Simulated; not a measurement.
A set of 12 reactions (group exchange), with CCSD(T)/CBS values in kJ/mol:

```json
{"reaction": "`C=C[Si](N)(O)[SiH3]` + `OC(O)(F)Cl` → `C=C[Si](N)(O)Cl` + `OC(O)(F)[SiH3]`", "ΔE": "-150.1"}
{"reaction": "`COB(C)[SeH]` + `C=NCF` → `C=NC[SeH]` + `COB(C)F`", "ΔE": "-90.1"}
{"reaction": "`CC[SiH2]C#N` + `[SnH4]` → `CC[SiH2][SnH3]` + `C#N`", "ΔE": "14.9"}
{"reaction": "`CCOBF` + `FC1=C[SiH2]1` → `CC1=C(F)[SiH2]1` + `COBF`", "ΔE": "-2.4"}
{"reaction": "`N[Si](F)(F)F` + `CC#CC(F)F` → `N[SiH](F)F` + `CC#CC(F)(F)F`", "ΔE": "190.7"}
{"reaction": "`CCOBF` + `[OH][GeH2][OH]` → `C[CH2][GeH]([OH])[OH]` + `OBF`", "ΔE": "-80.3"}
{"reaction": "`C[CH2][GeH2][CH3]` + `N[SiH2][GaH2]` → `C[SiH](N)[GaH2]` + `[CH3][GeH2][CH3]`", "ΔE": "-51.7"}
{"reaction": "`C=C(C)S[SiH3]` + `[CH3][GaH][CH3]` → `C[CH2][GaH][CH3]` + `C=CS[SiH3]`", "ΔE": "27.8"}
{"reaction": "`BBCC` + `[SiH2]` → `CC[SiH]` + `BB`", "ΔE": "5.4"}
{"reaction": "`C=C(C)C(C)=O` + `CCC(C)=O` → `CC(=O)C(C)C(C)=O` + `C=CC`", "ΔE": "16.9"}
{"reaction": "`NC[S][AlH2]` + `NCN` → `NCC(N)N` + `[AlH2][SH]`", "ΔE": "-41.2"}
{"reaction": "`FCBCF` + `[SnH3][I]` → `FC[BH][SnH3]` + `FCI`", "ΔE": "169.3"}
```

Isolated molecules relaxed with PBE0-D4/def2-TZVP; ΔE leaves out vibrations. CCSD(T)/CBS adds triple-zeta CCSD(T) − MP2 to the extrapolated MP2 energy (def2 sets, frozen cores). This one scheme is used for every species. DFT in def2-TZVPP. B3LYP here is the variant with VWN-RPA as its local correlation; programs differ in this. Elements past krypton have def2 core potentials. For Ga, Ge, I, Se, Sn outer-core shells are correlated without core-valence functions, which leaves a few kJ/mol of doubt a bond. Scalar relativity is left out up to krypton. One conformer a species, not always the lowest.

(1) Give the mean, mean absolute and largest difference (level minus CCSD(T)/CBS, kJ/mol) for: PBE-D4, r2SCAN-D4, PBE0-D4, B3LYP-D4, ωB97X-V, PBE, r2SCAN, MP2/def2-TZVPP, SCS-MP2/def2-TZVPP, CCSD/def2-TZVPP, HF/def2-QZVPP, SCS-MP2/def2-QZVPP, MP2/CBS(def2), CCSD/CBS(def2). (Best estimate.)

The largest T1 diagnostic in the set is 0.014, for `C#N` (customary mark 0.02).

CCSD(T)/CBS is a level of theory with its own doubt, and the functionals carry their triple-zeta basis error, so these figures describe this set and don't rank the functionals.

Results:

(1) The program gave:
| level | mean | mean absolute | largest |
| --- | --- | --- | --- |
| PBE-D4 | 0.2 | 7.7 | 21.9 |
| r2SCAN-D4 | 1.1 | 4.6 | -12.1 |
| PBE0-D4 | 1.1 | 4.7 | 16.3 |
| B3LYP-D4 | 1.3 | 3.6 | 10.4 |
| ωB97X-V | 1.8 | 4.7 | -14.7 |
| PBE | 0.9 | 8.0 | -21.9 |
| r2SCAN | 1.3 | 4.8 | -12.1 |
| MP2/def2-TZVPP | -1.0 | 3.0 | 7.4 |
| SCS-MP2/def2-TZVPP | 0.3 | 2.9 | 12.0 |
| CCSD/def2-TZVPP | 0.3 | 2.9 | 8.6 |
| HF/def2-QZVPP | 6.1 | 9.5 | 30.2 |
| SCS-MP2/def2-QZVPP | 0.6 | 3.0 | 8.3 |
| MP2/CBS(def2) | -0.8 | 3.7 | -7.6 |
| CCSD/CBS(def2) | 0.6 | 1.7 | 5.3 |

Wall times of runs on species here (3 to 18 atoms): PBE-D4/def2-TZVPP single point (47 runs), 0.3 to 12 s each on 2 to 4 threads, plus one NVIDIA H100 GPU for 5 of the runs; B3LYP-D4/def2-TZVPP single point (47 runs), 0.3 s to 2.3 min each on 2 to 4 threads, plus one NVIDIA H100 GPU for 5 of the runs; wB97X-V/def2-TZVPP single point (47 runs), 0.7 to 19 s each on 2 to 4 threads, plus one NVIDIA H100 GPU for 5 of the runs; CCSD(T)/def2-QZVPP single point (8 runs), 2.1 to 80 s each on 2 threads, plus one NVIDIA H100 GPU for 4 of the runs; PBE0-D4/def2-TZVP relaxation (47 runs), 1.3 s to 1.8 min each on 2 to 4 threads, plus one NVIDIA H100 GPU for 5 of the runs; PBE0-D4/def2-TZVP vibrational analysis (35 runs), 0.9 s to 4.2 min each on 2 to 4 threads. They ran on various AMD EPYC, Arm Neoverse and Intel Xeon processors (where recorded). Some hosts and some GPUs were shared, and the program was a development build.
